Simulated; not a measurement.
Values are calculated unless marked as measured or tabulated.
Neutral flerovium, 114 electrons, occupied as [Rn] 5f14 6d10 7s2 7p2 (a chosen configuration; the ground configuration is not known).

Code: a radial shooting solver on a logarithmic mesh with Libxc functionals. Model: Dirac Kohn-Sham, PBE, spin-unpolarised, spherical densities, finite nucleus; open shells fill j = l - 1/2 first; Fermi nuclear charge, rms radius 6.1 fm (estimated from 0.836 A^(1/3) + 0.57 fm).

Energy parts (eV):
total: -1353664.04
kinetic: 1973328.11
electron-nucleus: -3786734.91
Hartree: 479598.31
exchange-correlation: -19855.54

Orbitals (lengths in bohr, moments of r in powers of bohr; r(max) is where P^2 peaks):
orbital,occ.,eigenvalue (eV),<r^2>,<r^4>,<r>,r(max)
1s1/2,2,-200917.2,0.0001322,5.567e-08,0.009488,0.005021
2s1/2,2,-41181.59,0.001869,6.574e-06,0.03887,0.03342
2p1/2,2,-40230.38,0.001187,3.359e-06,0.02992,0.02144
2p3/2,4,-28217.14,0.002335,0.00001081,0.04369,0.03385
3s1/2,2,-11077.88,0.01242,0.0002384,0.1034,0.09661
3p1/2,2,-10589.71,0.01077,0.0001901,0.09524,0.08752
3p3/2,4,-7676.596,0.01675,0.0004403,0.1198,0.1115
3d3/2,4,-6890.052,0.01222,0.0002636,0.1020,0.08411
3d5/2,6,-6404.213,0.01373,0.0003246,0.1085,0.08990
4s1/2,2,-3190.561,0.05586,0.004468,0.2219,0.2142
4p1/2,2,-2946.373,0.05390,0.004262,0.2170,0.2081
4p3/2,4,-2111.700,0.07780,0.008739,0.2615,0.2518
4d3/2,4,-1727.626,0.07358,0.008216,0.2527,0.2377
4d5/2,6,-1595.580,0.08029,0.009728,0.2643,0.2488
4f5/2,6,-1092.261,0.06831,0.007841,0.2434,0.2028
4f7/2,8,-1053.188,0.07124,0.008479,0.2488,0.2075
5s1/2,2,-840.6288,0.2148,0.06396,0.4379,0.4259
5p1/2,2,-729.6770,0.2215,0.06903,0.4437,0.4287
5p3/2,4,-487.8353,0.3156,0.1398,0.5302,0.5100
5d3/2,4,-325.1310,0.3532,0.1818,0.5584,0.5255
5d5/2,6,-291.3296,0.3857,0.2169,0.5836,0.5480
5f5/2,6,-98.3777,0.5151,0.4348,0.6666,0.5840
5f7/2,8,-91.0080,0.5399,0.4794,0.6824,0.5960
6s1/2,2,-157.9405,0.8746,1.067,0.8862,0.8380
6p1/2,2,-116.8088,0.9881,1.390,0.9400,0.8756
6p3/2,4,-64.2848,1.526,3.378,1.168,1.067
6d3/2,4,-17.0456,2.578,11.12,1.497,1.258
6d5/2,6,-12.7866,3.030,15.89,1.618,1.335
7s1/2,2,-13.1880,5.540,47.71,2.213,1.907
7p1/2,2,-4.9199,9.252,151.2,2.821,2.250
7p3/2,0,-1.4051,23.29,1052,4.419,3.280

The highest occupied level is 7p1/2 at -4.920 eV. The electron density at the nucleus is 4.196e+07 e/bohr^3. The density falls to 0.001 e/bohr^3 at r = 4.46 bohr.

The calculation behind this took 0.31 s on one thread (processor not recorded).
